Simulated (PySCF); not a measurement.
Relaxation of singlet HThN

Computed with PBE0 in PySCF with Th Stuttgart RSC 1997 with ECP60, N def2-TZVP, H def2-TZVP; scalar-relativistic core potentials, no spin–orbit coupling; density-fitted integrals. A (50,194) grid was used.

A start displaced from a saddle point along its imaginary mode, of Cs symmetry, held to at least that symmetry:

```xyz
3
charge 0 multiplicity 1, angstrom
Th   -0.0002   -0.0012    0.0924
N     0.0022    0.0106   -1.6989
H     0.0239    0.1176    2.3398
```

Question: What does it relax to?

Answer: It ends at Cs with Th–H 2.131 Å, Th–N 1.805 Å; H–Th–N 112.2°. A frequency run shows a minimum.

Question: How much energy is released, and in how many steps?

Answer: 41.4 kJ/mol in 19 steps.

With an element this heavy the missing spin–orbit coupling can shift these numbers.

The relaxation took roughly 2.8 core-minutes on a shared host.
